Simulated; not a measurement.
Fr IV, configuration [Hg] 6p4. All-electron calculation, Dirac Kohn-Sham, LDA (Slater exchange, Perdew-Zunger correlation), spin-unpolarised, spherical densities, finite nucleus; open shells fill j = l - 1/2 first; Fermi nuclear charge, rms radius 5.6951 fm. Program: a radial shooting solver on a logarithmic mesh with Libxc functionals.

Normalised radial functions P(r) = r R(r) (large component), r in bohr:

| r | 5d3/2 | 5d5/2 | 6p3/2 |
|---|---|---|---|
| 0.002957 | 0.0005 | 0.0002 | 0.0065 |
| 0.004008 | 0.0011 | 0.0005 | 0.0110 |
| 0.005388 | 0.0022 | 0.0012 | 0.0180 |
| 0.007245 | 0.0044 | 0.0028 | 0.0291 |
| 0.00974 | 0.0090 | 0.0062 | 0.0454 |
| 0.0131 | 0.0181 | 0.0134 | 0.0681 |
| 0.01775 | 0.0363 | 0.0287 | 0.0970 |
| 0.02386 | 0.0694 | 0.0575 | 0.1251 |
| 0.03208 | 0.1260 | 0.1088 | 0.1405 |
| 0.04313 | 0.2123 | 0.1901 | 0.1229 |
| 0.05799 | 0.3211 | 0.2972 | 0.0525 |
| 0.07796 | 0.4128 | 0.3956 | -0.0665 |
| 0.1057 | 0.4012 | 0.4036 | -0.1781 |
| 0.1421 | 0.1916 | 0.2212 | -0.1693 |
| 0.191 | -0.2051 | -0.1577 | 0.0108 |
| 0.2568 | -0.5640 | -0.5309 | 0.2343 |
| 0.3452 | -0.5357 | -0.5511 | 0.2364 |
| 0.4642 | 0.0056 | -0.0594 | -0.0714 |
| 0.6291 | 0.7525 | 0.6804 | -0.3957 |
| 0.8458 | 1.1364 | 1.1054 | -0.3095 |
| 1.137 | 0.9864 | 1.0040 | 0.1834 |
| 1.529 | 0.5644 | 0.6004 | 0.6758 |
| 2.055 | 0.2128 | 0.2383 | 0.8014 |
| 2.763 | 0.0491 | 0.0586 | 0.5612 |
| 3.745 | 0.0056 | 0.0073 | 0.2301 |
| 5.035 | 0.0003 | 0.0004 | 0.0527 |
| 6.77 | 0.0000 | 0.0000 | 0.0057 |

5d3/2: eigenvalue -87.622 eV, 2 radial nodes at r = 0.166, 0.463 bohr, <r> = 1.01 bohr, 90 % of the charge inside 1.49 bohr. 5d5/2: eigenvalue -82.594 eV, 2 radial nodes at r = 0.171, 0.476 bohr, <r> = 1.05 bohr, 90 % of the charge inside 1.54 bohr. 6p3/2: eigenvalue -35.296 eV, 4 radial nodes at r = 0.0667, 0.188, 0.439, 1.03 bohr, <r> = 2.14 bohr, 90 % of the charge inside 3.06 bohr.

The calculation behind this took 0.16 s on one thread (processor not recorded).
